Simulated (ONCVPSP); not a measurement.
How hard is this protactinium (Pa) ONCV potential?

Pa, optimised norm-conserving Vanderbilt (ONCV), made with ONCVPSP 4.0.1 (LDA (Perdew-Zunger), scalar-relativistic). Core [Xe] 4f14 5d10, reference 5f2 6s2 6p6 6d1 (charge +2). Waves: 6s: rc 1.80 bohr, ncon 4, nbas 8, qcut 4.3 1/bohr, 1 projector; 6p: rc 1.80 bohr, ncon 4, nbas 7, qcut 3.9 1/bohr, 2 projectors, debl 2.8 Ha; 6d: rc 2.60 bohr, ncon 4, nbas 7, qcut 4.2 1/bohr, 2 projectors, debl 0.6 Ha; 5f: rc 1.95 bohr, ncon 4, nbas 9, qcut 9.1 1/bohr, 2 projectors, debl 2.5 Ha. Local part: polynomial inside 1.60 bohr (lpopt 5, dvloc0 3 Ha). Core correction: Teter function, fcfact 4, rcfact 1.45.

Question: For each optimised wave give the share of its norm inside rc, the residual kinetic energy above qcut (Ha) and the cutoffs (Ha) for errors of 10, 1, 0.1 and 0.01 mHa per electron.

Answer:

```tsv
wave	norm inside rc	residual KE	10 mHa	1 mHa	0.1 mHa	0.01 mHa
6s	0.753	5.9e-03	8.6	34.8	54.1	72.4
6p	0.501	1.6e-02	9.0	36.7	45.2	55.3
p projector 2	0.065	2.1e-02	9.0	22.0	54.1	66.8
6d	0.477	2.9e-05	3.3	4.4	6.0	17.2
d projector 2	0.194	3.7e-05	3.5	4.7	6.1	13.4
5f	0.771	6.9e-07	26.2	31.1	34.9	38.0
f projector 2	0.132	6.8e-06	27.4	32.9	37.2	40.7
```

The occupied waves need 37 Ha and 54 Ha for 1 and 0.1 mHa. Note: ghosts flagged at negative energy: s at -7.2 eV; GHOST(+) flagged for p at 155.6 eV. A true bound ghost makes a file unfit for plane-wave use. 2 of 4 tests not solved or not reliable.

Run time: the ONCVPSP run behind this took 5.9 s (wall time) on one thread (processor not recorded).
